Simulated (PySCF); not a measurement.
## Finite-field polarisability of Se²⁺ (selenium, charge +2)

[Ar] 3d10 4s2 4p2, high-spin 3P determinant. Computed with PySCF 2.14 in aug-cc-pwCVTZ-PP with ECP10MDF, with a scalar-relativistic core potential. Frozen: 3s2 3p6 3d10. Energy changes in a uniform field (μhartree):

| axis | F (au) | HF | MP2 | CCSD | CCSD(T) |
| --- | --- | --- | --- | --- | --- |
| x | 0.0046 | -101.862 | -99.658 | -99.370 | -99.314 |
| x | 0.0092 | -407.473 | -398.660 | -397.506 | -397.283 |
| y | 0.0046 | -101.152 | -99.320 | -99.028 | -98.991 |
| y | 0.0092 | -404.682 | -397.358 | -396.186 | -396.036 |

By symmetry the remaining axis equals y.

Question: Derive α along x at CCSD(T) from the two fields.

Answer: With ΔE = −αF²/2 − γF⁴/24, α = −(16 ΔE(F) − ΔE(2F))/(6F²) = 9.387 bohr³.

Question: And the mean polarisability at each level?

Answer: The components xx, yy, zz at CCSD(T) are 9.387, 9.356, 9.356, the third axis being equal by symmetry to one of the two computed. Means: HF 9.583, MP2 9.398, CCSD 9.370, CCSD(T) 9.366 bohr³.
